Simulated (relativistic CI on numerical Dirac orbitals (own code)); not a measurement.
## What each ingredient does to the levels of Lv52+

Base calculation: Dirac-Coulomb-Breit CI, orbitals from a KLI potential per configuration, a model potential for QED, unscaled Slater integrals.

Configuration list (outside the closed core [Kr] 4d10): 4f14.5s2.5p2, 4f14.5s2.5p.5d, 4f14.5s.5p3, 4f14.5s2.5d2, 4f14.5p4, 4f14.5s2.5p.5f, 4f14.5s.5p2.5d, 4f14.5s2.5p.5g, 4f14.5s2.5f2, 4f14.5s.5p2.5f, 4f14.5p2.5d2, 4f12.5s2.5p4, 4f14.5s2.5d.5f, 4f14.5s.5p2.5g, 4f14.5s2.5p.6s, 4f14.5s2.5g2. Levels of other configurations are missing.

Variants: (1) valence Slater integrals scaled by 0.9; (2) QED terms removed; (3) Breit term removed. Shifts of the energy above 4f14.5s2.5p2 3P_0, in eV, for the lowest level and the first level of each name with at least 55 % of one term (blank where a level changes its place among those of its configuration and J or its character, or is not in the variant):

| Level | Base | Δ(1) | Δ(2) | Δ(3) |
| --- | --- | --- | --- | --- |
| 4f14.5s2.5p2 3P_0 | 0.000 | 0.000 | 0.000 | 0.000 |
| 4f14.5s2.5p2 3P_1 | 341.836 | +0.533 | +0.101 | +3.561 |
| 4f14.5s2.5p2 1D_2 | 345.477 | +0.190 | +0.103 | +3.596 |
| 4f14.5s2.5p.5d 3F°_2 | 525.631 | +0.910 | +0.808 | +4.075 |
| 4f14.5s2.5p2 3P_2 | 690.445 | +0.620 | +0.217 | +7.101 |
| 4f14.5s2.5p2 1S_0 | 699.211 | -0.223 | +0.217 | +7.063 |
| 4f14.5s.5p3 3D°_3 | 809.672 | +0.814 | +2.173 | +4.987 |
| 4f14.5s2.5p.5f 3G_3 | 811.815 | +0.580 | +0.869 | +5.459 |
| 4f14.5s.5p3 3P°_0 | 814.603 | +0.341 | +2.160 | +4.894 |
| 4f14.5s.5p3 1D°_2 | 823.553 | -0.481 | +2.148 | +5.023 |
| 4f14.5s2.5p.5d 3P°_0 | 883.838 | -0.197 | +0.936 | +7.554 |
| 4f14.5s2.5p.5d 3P°_1 | 884.419 | -0.174 | +0.926 | +7.626 |
| 4f14.5s2.5p.5d 3F°_4 | 928.691 | +1.072 | +0.815 | +8.425 |
| 4f14.5p4 3P_2 | 943.879 | +1.081 | +4.088 | +2.877 |

At this charge energies of transitions that change n are usually good to better than 1 %, and those within a shell (Δn = 0) to a few per cent.

Ionisation energy from the two ground configurations alone: base 2668.72 eV; QED terms removed 2669.42 eV; Breit term removed 2674.99 eV.

LS names give the leading component of a level, which can be under half, so a name can repeat, a term be missing and a line seem to break the LS rules.

Time and hardware: 4 timed runs behind this needed 1.5 to 2 s of wall time each, on one thread (processor not recorded).
